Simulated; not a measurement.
Harmonic frequencies (cm⁻¹) at PBE0-D4/def2-TZVP from the program: 85, 107, 156, 184, 231, 262, 326, 350, 451, 468, 547, 602, 664, 686, 717, 775, 884, 925, 954, 2146, 2184, 2196, 2210, 3888.

Each molecule was computed in one conformer, which needn't be the lowest.

Which molecule is it?
A. `[CH3][Al]1[BH][SiH2]1`
B. `C[SiH]1SS1`
C. `OC1[SiH2]N[SiH2]1`
D. `[OH][Ge@H]1[SiH2][Si@H]1F`

D.

Wall-clock times of runs on species here: PBE0-D4/def2-TZVP vibrational analysis (4 runs), 1.7 to 3.2 min each. They ran on 2 to 4 threads of various Arm Neoverse and Intel Xeon processors. Shared hosts; development build.
